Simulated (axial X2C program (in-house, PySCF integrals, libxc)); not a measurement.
**Potential curves of TsC, with spin–orbit coupling**

All values were computed with an in-house all-electron X2C program for linear molecules (integrals from PySCF). Two-component (2c) means X2C with spin–orbit coupling and atomic mean-field two-electron Coulomb and Gaunt terms. Basis: Ts dyall-cv3z [14s16p11d8f1g], C dyall-v3z [7s6p2d1f] (cores contracted in-house); Gaussian nuclei, density fitting, unrestricted open shells. Masses: Ts 294 u (mass number), C 12.000 u.

State: Ω = 1/2 (⟨Sz⟩ = -0.49, ⟨Lz⟩ = 0.99 at PBE0). Energies in kJ/mol from the fragments at the same level (Ts + C). Fits are polynomials in 1 − R0/R over 0.85 to 1.23 times the lowest point R0.

```tsv
R (Å)	PBE0	TPSS
2.0332	-113.29	-132.23
2.1267	-151.60	-174.29
2.1968	-167.91	-193.28
2.2669	-176.22	-204.13
2.3370	-178.41	-208.68
2.4188	-175.26	-207.99
2.5006	-167.77	-202.58
2.6058	-154.21	-191.00
2.7343	-134.82	-172.81
2.9213	-106.04	-143.76
```

Occupations by symmetry block were frozen at the best pattern of an incomplete PBE0 search. Dissociation energies refer to the lowest single-determinant-based atoms at the same level and basis. Density functionals use the spin component along the axis (collinear). A 2c atom that is not at its ground J level misses part of its spin–orbit lowering, and De is too large by that part (0.04 eV or less for light atoms). This holds for PBE0, TPSS. The functionals have no current-density term, which raises determinants with orbital currents, atoms included. The determinant is spin-polarised beyond a pure state at some levels (its spin-free form has ⟨S²⟩ too high), which makes Re and μ there less reliable.

Fit the PBE0 curve near its minimum: give the equilibrium distance, the harmonic wavenumber and the well depth.

At PBE0, 2c: Re = 2.332 Å, ωe ≈ 482 cm⁻¹, De = 1.85 eV to Ts + C; Be follows as 0.269 cm⁻¹.

Fit the TPSS curve near its minimum: give the equilibrium distance, the harmonic wavenumber and the well depth.

At TPSS, 2c: Re = 2.367 Å, ωe ≈ 460 cm⁻¹, De = 2.17 eV to Ts + C; Be follows as 0.261 cm⁻¹.

Timing: of two timed runs behind this (inputs of 2 atoms), the shorter took 15 s of wall time and the longer 25 s, on one thread of Arm Neoverse N1. The hosts were shared with other jobs.
